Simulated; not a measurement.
All-electron atom: Bk XII in [Hg] 5f4 6p2.

All-electron calculation, Dirac Kohn-Sham, BP86, spin-unpolarised, spherical densities, finite nucleus; open shells fill j = l - 1/2 first; Fermi nuclear charge, rms radius 5.82 fm (estimated from 0.836 A^(1/3) + 0.57 fm). Program: a radial shooting solver on a logarithmic mesh with Libxc functionals.

Energy parts (Ry):
total: -64342.2699
kinetic: 81152.2463
electron-nucleus: -167101.7729
Hartree: 22656.9282
exchange-correlation: -1049.6714

Orbitals (lengths in bohr, moments of r in powers of bohr; <r^-3> diverges for s and p1/2):
orbital,occ.,eigenvalue (Ry),<r^2>,<r^-3>,<1/r>
1s1/2,2,-9694.022,0.0002249,-,135.0
2s1/2,2,-1858.707,0.003282,-,34.58
2p1/2,2,-1798.555,0.002229,-,34.61
2p3/2,4,-1431.245,0.003387,42920,24.24
3s1/2,2,-487.0734,0.02127,-,12.51
3p1/2,2,-459.0543,0.01897,-,12.43
3p3/2,4,-373.2506,0.02502,10900,9.678
3d3/2,4,-328.7547,0.01865,1950,9.582
3d5/2,6,-311.8963,0.02024,1452,9.059
4s1/2,2,-137.6540,0.09745,-,5.370
4p1/2,2,-124.7047,0.09642,-,5.264
4p3/2,4,-101.7180,0.1226,2965,4.322
4d3/2,4,-81.11745,0.1203,503.9,4.147
4d5/2,6,-76.96884,0.1284,364.5,3.963
4f5/2,6,-49.85734,0.1181,93.09,3.717
4f7/2,8,-48.72680,0.1219,86.49,3.648
5s1/2,2,-41.29832,0.4014,-,2.433
5p1/2,2,-36.02239,0.4287,-,2.325
5p3/2,4,-30.14024,0.5405,759.2,1.974
5d3/2,4,-22.30307,0.6455,112.0,1.772
5d5/2,6,-21.39530,0.6870,80.23,1.704
6s1/2,2,-15.61676,1.591,-,1.139
6p1/2,2,-13.74567,1.799,-,1.063
5f5/2,4,-12.55453,1.055,13.80,1.341
5f7/2,0,-12.39190,1.085,12.76,1.320
6p3/2,0,-12.27255,2.194,194.3,0.9388
6d3/2,0,-9.61250,2.874,27.21,0.8169
6d5/2,0,-9.39008,3.010,19.93,0.7962
7s1/2,0,-8.14019,4.982,-,0.6368

The highest occupied level is 5f5/2 at -170.81 eV. Summed over all electrons, <r^2> = 25.74 bohr^2, which gives a Langevin (diamagnetic) susceptibility term of -20.4 x 10^-6 cm^3/mol.

Run time: the calculation behind this took 0.17 s on one thread of Arm Neoverse V2. The host was shared with other jobs.
